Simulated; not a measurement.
All-electron atom: Fm4+ in [Rn] 5f10. Calculated with a radial shooting solver on a logarithmic mesh with Libxc functionals: scalar-relativistic Kohn-Sham, PBE, spin-polarised, spherical densities, finite nucleus; open shells are filled with parallel spins first (spin-orbit coupling, left out, can overturn this in heavy ions); Fermi nuclear charge, rms radius 5.89 fm (estimated from 0.836 A^(1/3) + 0.57 fm).

Normalised radial functions P(r) = r R(r), r in bohr:

r,5d down,6p up
0.001602,0.0001,0.0069
0.002487,0.0005,0.0135
0.003831,0.0014,0.0259
0.005948,0.0045,0.0487
0.009163,0.0133,0.0858
0.01423,0.0388,0.1383
0.02209,0.1043,0.1848
0.03403,0.2412,0.1652
0.05283,0.4517,0.0032
0.08138,0.5544,-0.2242
0.1264,0.1697,-0.1625
0.1946,-0.6103,0.2691
0.3022,-0.5668,0.1917
0.4655,0.7340,-0.4711
0.7228,1.3507,-0.1101
1.113,0.6627,0.8503
1.729,0.1121,0.8162
2.663,0.0054,0.2581
4.135,0.0000,0.0224

5d down: eigenvalue -183.80 eV, 2 radial nodes at r = 0.139, 0.373 bohr, <r> = 0.739 bohr, 90 % of the charge inside 1.07 bohr. 6p up: eigenvalue -68.275 eV, 4 radial nodes at r = 0.0532, 0.151, 0.342, 0.757 bohr, <r> = 1.50 bohr, 90 % of the charge inside 2.14 bohr.

Timing: the calculation behind this took 0.36 s (wall time) on one thread (processor not recorded).
